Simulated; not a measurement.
Reactions of AlH$_{9}$N$_{2}$Si$_{2}$ (`[NH2][Al]([NH2])[SiH2][SiH3]`).

Computed with an electronic-structure code on PBE0-D4/def2-TZVP structures; ΔE is electronic, products minus reactants. CCSD(T)/CBS is the MP2 limit (def2-TZVPP, def2-QZVPP) plus CCSD(T) − MP2 in def2-TZVPP, frozen cores. This one scheme is used for every species. Double bonds are as drawn, so ΔE can hold a change between cis and trans. One conformer a species, not always the lowest.

Task: Order these by ΔE at CCSD(T)/CBS, lowest first. (An estimate is asked.)
A. `[NH2][Al]([NH2])[SiH2][SiH3]` + `O[SiH2]O` → `O[SiH2]O[SiH2][SiH3]` + `[NH2][AlH][NH2]`
B. `[NH2][Al]([NH2])[SiH2][SiH3]` + `[CH2]1[AlH][SiH2]1` → `[NH2][AlH][NH2]` + `[SiH3][SiH2][SiH]1[CH2][AlH]1`
C. `[NH2][Al]([NH2])[SiH2][SiH3]` + silanol → `[NH2][Al]([NH2])[O][SiH3]` + disilane
D. `[NH2][Al]([NH2])[SiH2][SiH3]` + `CO/C=C/O` → `O/C=C/[SiH2][SiH3]` + `C[O][Al]([NH2])[NH2]`
E. `[NH2][Al]([NH2])[SiH2][SiH3]` + `BOC` → `COB[SiH2][SiH3]` + `[NH2][AlH][NH2]`
F. `[NH2][Al]([NH2])[SiH2][SiH3]` + `OBS` → `[SiH3][SiH2]BS` + `[NH2][Al]([NH2])[OH]`
G. `[NH2][Al]([NH2])[SiH2][SiH3]` + `CON` → `C[O][Al]([NH2])[NH2]` + `N[SiH2][SiH3]`
H. `[NH2][Al]([NH2])[SiH2][SiH3]` + `FC([SiH3])S` → `[NH2][Al]([NH2])[SH]` + `FC([SiH3])[SiH2][SiH3]`

Result: G (-364.3 kJ/mol), D (-189.9 kJ/mol), C (-142.5 kJ/mol), H (-115.6 kJ/mol), A (-77.4 kJ/mol), B (-6.0 kJ/mol), F (+6.6 kJ/mol), E (+32.6 kJ/mol).

Largest T1 diagnostic: 0.016, for `[SiH3][SiH2]BS`.

Wall-clock times of runs on species here (6 to 14 atoms): PBE0-D4/def2-TZVPP single point (22 runs), 0.85 to 7.5 s each on 2 to 4 threads, plus one NVIDIA H100 GPU for one of the runs; PBE0-D4/def2-TZVP vibrational analysis (14 runs), 20 s to 2.9 min each on 2 to 4 threads. They ran on various AMD EPYC, Arm Neoverse and Intel Xeon processors (where recorded). Some hosts and some GPUs were shared with other jobs. The program was a development build.
